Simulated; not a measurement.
The numbers below are computed, except where a source is named.
All-electron atom: the americium ion Am67+ in [Ne] 3s2 3p5.75 3d10 4d0.25 (fractional occupations, a model configuration).

Code: a radial shooting solver on a logarithmic mesh with Libxc functionals. Model: Dirac Kohn-Sham, PBE, spin-unpolarised, spherical densities, finite nucleus; open shells are shared between the two j in proportion to 2j + 1; Fermi nuclear charge, rms radius 5.9048 fm.

Energy parts (hartree):
| part | energy |
|---|---|
| total | -26323.2709 |
| kinetic | 33518.0812 |
| electron-nucleus | -63323.6340 |
| Hartree | 3817.5639 |
| exchange-correlation | -335.2820 |

Orbitals (lengths in bohr, moments of r in powers of bohr; r(max) is where P^2 peaks):
orbital     occ.  eigenvalue (hartree)    r(max)      <r^2>      <r>  <1/r>
1s1/2          2             -4762.486  0.007663  0.0002390  0.01302  129.8
2s1/2          2             -1030.480   0.04615   0.003482  0.05365  33.17
2p1/2          2             -1002.541   0.03259   0.002375  0.04319  33.17
2p3/2          4             -836.2332   0.04188   0.003521  0.05376  23.73
3s1/2          2             -373.4681    0.1291    0.02170   0.1373  12.31
3p1/2    1.91667             -361.0215    0.1191    0.01931   0.1283  12.22
3p3/2    3.83333             -320.3975    0.1367    0.02468   0.1458  9.725
3d3/2          4             -301.4024    0.1044    0.01824   0.1251  9.594
3d5/2          6             -293.1207    0.1090    0.01963   0.1302  9.107
4s1/2          0             -188.0349    0.2691    0.08185   0.2692  6.038
4p1/2          0             -182.5628    0.2625    0.07884   0.2631  5.970
4p3/2          0             -167.9181    0.2890    0.09368   0.2872  5.075
4d3/2        0.1             -159.9147    0.2699    0.08477   0.2717  4.967
4d5/2       0.15             -156.8510    0.2768    0.08866   0.2782  4.788

The highest occupied level is 4d5/2 at -4268.1 eV. The configuration is held as typed, so some empty levels lie below it. The electron density at the nucleus is 7.796e+06 e/bohr^3. Summed over all electrons, <r^2> = 0.4138 bohr^2, which gives a Langevin (diamagnetic) susceptibility term of -0.328 x 10^-6 cm^3/mol.

Cost: the run behind this took 0.11 s (wall time) on one thread (processor not recorded).
